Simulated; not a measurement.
Gas-phase electronic energies from the program, PBE0-D4/def2-TZVP geometries. CBS: MP2 limit from def2 TZ/QZ plus the TZ coupled-cluster correction, frozen cores. This one scheme is used for every species. DFT in def2-TZVPP. B3LYP here is the variant with VWN-RPA as its local correlation; programs differ in this. Each species was taken in one conformer, which may not be the lowest.

`O/C=N/[SiH2]Cl` + `N[SiH2]F` → `F[SiH2]N[SiH2]Cl` + `N=CO`  (ligand exchange at the Si–N bond)

(1) Is it downhill or uphill in electronic energy at CCSD(T)/CBS, and by how much? (An estimate is asked.)

(2) What do these levels give: PBE-D4, PBE0-D4, ωB97X-V, ωB97M-V, PBE, PBE0, B3LYP, HF/def2-TZVPP, MP2/def2-TZVPP, HF/def2-QZVPP, HF/CBS(def2), MP2/CBS(def2)? (Estimate.)

Largest T1 diagnostic among the species: 0.014.

Results:

(1) Computed: Nearly level: ΔE = -2.7 kJ/mol.

(2) The program gave: PBE-D4 1.8, PBE0-D4 0.6, ωB97X-V -0.2, ωB97M-V -0.3, PBE 3.3, PBE0 2.0, B3LYP 3.5, HF/def2-TZVPP 1.0, MP2/def2-TZVPP -0.7, HF/def2-QZVPP 0.5, HF/CBS(def2) 0.5, MP2/CBS(def2) 0.6 kJ/mol.

Wall times of runs on species here (6 to 10 atoms): PBE-D4/def2-TZVPP single point (4 runs), 0.9 to 2.2 s each on 2 to 4 threads; CCSD(T)/def2-QZVPP single point, 9.2 min on 2 threads. They ran on Arm Neoverse V2 or Intel Xeon Platinum 8375C (where recorded). Some hosts were shared, and the program was a development build.
